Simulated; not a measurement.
Values are calculated unless marked as measured or tabulated.
Species: the bohrium ion Bh+. Configuration: [Rn] 5f14 6d4 7s2.

Level of theory: Dirac Kohn-Sham, BLYP, spin-unpolarised, spherical densities, finite nucleus; open shells fill j = l - 1/2 first; Fermi nuclear charge, rms radius 5.97 fm (estimated from 0.836 A^(1/3) + 0.57 fm) (a radial shooting solver on a logarithmic mesh with Libxc functionals).

Energy parts (eV):
part                       energy
total                 -1137276.48
kinetic                1547442.43
electron-nucleus      -3078423.83
Hartree                 411176.81
exchange-correlation    -17471.90

Orbitals (lengths in bohr, moments of r in powers of bohr; <r^-3> diverges for s and p1/2; r(max) is where P^2 peaks):
1s1/2: occ. 2; eigenvalue (eV) -169267.2; <r^2> 0.0001652; <r> 0.01070; r(max) 0.005945
2s1/2: occ. 2; eigenvalue (eV) -33644.15; <r^2> 0.002366; <r> 0.04394; r(max) 0.03779
2p1/2: occ. 2; eigenvalue (eV) -32705.33; <r^2> 0.001554; <r> 0.03454; r(max) 0.02538
2p3/2: occ. 4; eigenvalue (eV) -24313.13; <r^-3> 62100; <r^2> 0.002704; <r> 0.04705; r(max) 0.03651
3s1/2: occ. 2; eigenvalue (eV) -8895.405; <r^2> 0.01551; <r> 0.1157; r(max) 0.1081
3p1/2: occ. 2; eigenvalue (eV) -8443.669; <r^2> 0.01364; <r> 0.1074; r(max) 0.09875
3p3/2: occ. 4; eigenvalue (eV) -6436.136; <r^-3> 16500; <r^2> 0.01961; <r> 0.1297; r(max) 0.1204
3d3/2: occ. 4; eigenvalue (eV) -5727.145; <r^-3> 2980; <r^2> 0.01443; <r> 0.1108; r(max) 0.09141
3d5/2: occ. 6; eigenvalue (eV) -5364.759; <r^-3> 2063; <r^2> 0.01597; <r> 0.1171; r(max) 0.09684
4s1/2: occ. 2; eigenvalue (eV) -2472.773; <r^2> 0.07006; <r> 0.2487; r(max) 0.2393
4p1/2: occ. 2; eigenvalue (eV) -2255.643; <r^2> 0.06836; <r> 0.2446; r(max) 0.2338
4p3/2: occ. 4; eigenvalue (eV) -1694.495; <r^-3> 4726; <r^2> 0.09295; <r> 0.2860; r(max) 0.2740
4d3/2: occ. 4; eigenvalue (eV) -1354.673; <r^-3> 827.4; <r^2> 0.08906; <r> 0.2780; r(max) 0.2601
4d5/2: occ. 6; eigenvalue (eV) -1259.797; <r^-3> 553.5; <r^2> 0.09625; <r> 0.2894; r(max) 0.2707
4f5/2: occ. 6; eigenvalue (eV) -812.5309; <r^-3> 148.0; <r^2> 0.08407; <r> 0.2696; r(max) 0.2230
4f7/2: occ. 8; eigenvalue (eV) -785.1819; <r^-3> 135.2; <r^2> 0.08728; <r> 0.2749; r(max) 0.2275
5s1/2: occ. 2; eigenvalue (eV) -611.8649; <r^2> 0.2768; <r> 0.4972; r(max) 0.4804
5p1/2: occ. 2; eigenvalue (eV) -517.6889; <r^2> 0.2900; <r> 0.5078; r(max) 0.4866
5p3/2: occ. 4; eigenvalue (eV) -363.2891; <r^-3> 1291; <r^2> 0.3935; <r> 0.5919; r(max) 0.5640
5d3/2: occ. 4; eigenvalue (eV) -225.8469; <r^-3> 199.8; <r^2> 0.4568; <r> 0.6345; r(max) 0.5882
5d5/2: occ. 6; eigenvalue (eV) -203.4885; <r^-3> 130.6; <r^2> 0.4962; <r> 0.6613; r(max) 0.6112
5f5/2: occ. 6; eigenvalue (eV) -46.1306; <r^-3> 23.06; <r^2> 0.7978; <r> 0.8220; r(max) 0.6806
5f7/2: occ. 8; eigenvalue (eV) -42.0468; <r^-3> 20.54; <r^2> 0.8433; <r> 0.8443; r(max) 0.6948
6s1/2: occ. 2; eigenvalue (eV) -105.0245; <r^2> 1.244; <r> 1.056; r(max) 0.9783
6p1/2: occ. 2; eigenvalue (eV) -73.9475; <r^2> 1.476; <r> 1.147; r(max) 1.040
6p3/2: occ. 4; eigenvalue (eV) -46.2831; <r^-3> 213.2; <r^2> 2.208; <r> 1.401; r(max) 1.246
6d3/2: occ. 4; eigenvalue (eV) -13.4333; <r^-3> 16.94; <r^2> 4.659; <r> 1.999; r(max) 1.591
6d5/2: occ. 0; eigenvalue (eV) -11.6366; <r^-3> 10.10; <r^2> 5.423; <r> 2.153; r(max) 1.696
7s1/2: occ. 2; eigenvalue (eV) -14.5319; <r^2> 8.371; <r> 2.730; r(max) 2.380

The highest occupied level is 6d3/2 at -13.433 eV. The electron density at the nucleus is 2.245e+07 e/bohr^3. The density falls to 0.001 e/bohr^3 at r = 4.38 bohr.

Run time: the run behind this took 0.27 s of wall time on one thread (processor not recorded).
